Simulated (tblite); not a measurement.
Method: GFN2-xTB as coded in tblite; computed harmonic values from a numerical Hessian at the method's own geometry, unscaled. This tight-binding method is rough: wavenumbers can miss measured ones by several per cent, in bad cases by 10 to 20. Modes of hydrogen on silicon can be 10 to 20 % off. One conformer each. Open shells enter through the occupations alone, without spin polarisation, and single modes of such species can be off by tens of per cent. Thermal functions are those of the rigid rotor and harmonic oscillator, without mixing of conformers.

Task: Order these by their heat capacity Cp at 298.15 K, highest first (cal/(mol K)).
A. `O=C1C[SiH2]C1`
B. `C#C[SiH2]S[Si@H](C)CC`
C. `CC(=S)C1=C[SiH2]C=CCC1`
D. `[SiH3]C[C@@H]1C=CS[SiH2]C1`
E. `N#C[SiH2]C[SiH2]` [radical]

Result: B (49.1), C (45.3), D (43.6), E (30.5), A (24.0).

```json
{"SMILES": "C#C[SiH2]S[Si@H](C)CC", "atoms": "20", "mass (u)": "160.02", "symmetry number": "1", "modes under 300 cm⁻¹": "12", "ZPE (kcal/mol)": "92.8", "S translation (cal/(mol K))": "41.1", "S rotation": "30.3", "S vibration": "46.8", "S spin": "0.0", "S": "118.3", "Cp": "49.1"}
{"SMILES": "CC(=S)C1=C[SiH2]C=CCC1", "atoms": "22", "mass (u)": "168.04", "symmetry number": "1", "modes under 300 cm⁻¹": "8", "ZPE (kcal/mol)": "107.1", "S translation (cal/(mol K))": "41.3", "S rotation": "30.7", "S vibration": "33.8", "S spin": "0.0", "S": "105.8", "Cp": "45.3"}
{"SMILES": "[SiH3]C[C@@H]1C=CS[SiH2]C1", "atoms": "20", "mass (u)": "160.02", "symmetry number": "1", "modes under 300 cm⁻¹": "7", "ZPE (kcal/mol)": "92.5", "S translation (cal/(mol K))": "41.1", "S rotation": "30.1", "S vibration": "31.5", "S spin": "0.0", "S": "102.7", "Cp": "43.6"}
{"SMILES": "N#C[SiH2]C[SiH2]", "atoms": "11", "mass (u)": "100.00", "symmetry number": "1", "modes under 300 cm⁻¹": "5", "ZPE (kcal/mol)": "41.5", "S translation (cal/(mol K))": "39.7", "S rotation": "27.7", "S vibration": "21.8", "S spin": "1.4", "S": "90.6", "Cp": "30.5"}
{"SMILES": "O=C1C[SiH2]C1", "atoms": "11", "mass (u)": "86.02", "symmetry number": "1", "modes under 300 cm⁻¹": "1", "ZPE (kcal/mol)": "48.7", "S translation (cal/(mol K))": "39.3", "S rotation": "25.9", "S vibration": "10.9", "S spin": "0.0", "S": "76.1", "Cp": "24.0"}
```

Entropies and Cp are for 298.15 K and 1 bar.

Run times: 5 timed runs behind this (GFN2-xTB harmonic vibrations; inputs of 11 to 22 atoms) took 0.22 to 1.8 s of wall time each (median 1.1 s), on one thread of various Arm Neoverse processors. The hosts were shared with other jobs, which can slow a run.
